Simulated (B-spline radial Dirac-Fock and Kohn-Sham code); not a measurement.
Np⁶³⁺: eigenvalues, ΔSCF and the reference

System: Np⁶³⁺, configuration [Ar] 3d10 4s2.

The density-functional columns are spherical, spin-unpolarised Dirac-Kohn-Sham results without Breit or QED terms: −ε is minus the orbital energy of the initial state and ΔSCF the difference of two total energies. The reference in the last column comes from relaxed Dirac-Fock hole states (ΔSCF) with Breit and QED corrections and a finite nucleus. All numbers are from an atomic code on a B-spline grid, in eV; a selection of levels is shown. For the 1s level of heavy atoms much of the gap between ΔSCF and the reference is the Breit and QED part, -763.0 eV here; for other levels the error of the functional can be larger.

```
level    LDA −ε  LDA ΔSCF  Dirac-Fock
    K  122637.9  123467.5    122705.8
   L1   26161.0   26354.6     26380.8
   L2   25426.6   25668.9     25566.7
   L3   21370.5   21566.2     21553.9
   M1    9331.3    9411.6      9467.3
   M2    9003.6    9089.2      9108.1
   M3    8023.0    8099.4      8128.1
   M4    7515.7    7604.1      7595.0
   M5    7313.7    7399.1      7396.7
   N1    4641.6    4682.0      4658.3
```

For the outermost level NIST gives 4658 ± 19 eV (theoretical); the differences from it are LDA −ε -16.38, LDA ΔSCF +23.96, Dirac-Fock +0.25 eV.

Values without a named source are computed, but for edge energies of neutral atoms, which are taken from tables.
